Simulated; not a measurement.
Basis sets compared for diphenyliodonium bromide, `[Br-].c1ccc([I+]c2ccccc2)cc1`. Charge 0, multiplicity 1. Geometry PBE-D4/def2-SVP. The program on 4 threads of Arm Neoverse V1 on a shared host; times are rough, and most runs start from earlier orbitals.

```
atom    x (Å)    y (Å)    z (Å)
 Br1   2.3006  -0.4811   0.6789
  C2   1.2164   4.7422  -0.7457
  C3  -0.0762   4.4349  -0.2975
  C4  -0.4703   3.0907  -0.1472
  C5   0.4559   2.0959  -0.4657
  I6  -0.4234   0.0382  -0.4597
  C7  -0.6795  -2.0768   0.2427
  C8  -1.9808  -2.3445   0.6716
  C9  -2.3167  -3.6795   0.9704
 C10  -1.3544  -4.6916   0.8427
 C11  -0.0512  -4.3811   0.4179
 C12   0.3037  -3.0537   0.1186
 C13   1.7507   2.3661  -0.9029
 C14   2.1249   3.7133  -1.0490
 H15   1.5241   5.7935  -0.8524
 H16  -0.7854   5.2380  -0.0435
 H17  -1.4828   2.8425   0.2096
 H18  -2.7316  -1.5442   0.7733
 H19  -3.3345  -3.9161   1.3175
 H20  -1.6182  -5.7322   1.0856
 H21   0.7035  -5.1763   0.3161
 H22   1.3271  -2.7797  -0.1820
 H23   2.4591   1.5462  -1.0955
 H24   3.1388   3.9552  -1.4036
```

In the def2 sets I takes a core potential; there is no spin–orbit coupling.

Binding counts from free atoms (Br doublet, C triplet, I doublet, H doublet) in the same basis, without a counterpoise term.

| level | functions | energy (Eh) | HOMO (eV) | LUMO (eV) | binding per atom (eV) | wall time |
| --- | --- | --- | --- | --- | --- | --- |
| PBE-D4/def2-SVP | 276 | -3333.4520 | -5.40 | -4.13 | 4.97 | 7 s |
| PBE0-D4/def2-SVP | 276 | -3333.5919 | -6.49 | -3.61 | 4.85 | 13 s |

Task: Estimate the rows for PBE-D4/def2-TZVP (with forces), PBE0-D4/def2-TZVP (with forces).

Result: 
| level | functions | energy (Eh) | HOMO (eV) | LUMO (eV) | binding per atom (eV) | wall time |
| --- | --- | --- | --- | --- | --- | --- |
| PBE-D4/def2-TZVP (with forces) | 530 | -3334.2662 | -5.60 | -4.21 | 4.91 | 21 s |
| PBE0-D4/def2-TZVP (with forces) | 530 | -3334.3999 | -6.56 | -3.63 | 4.78 | 57 s |
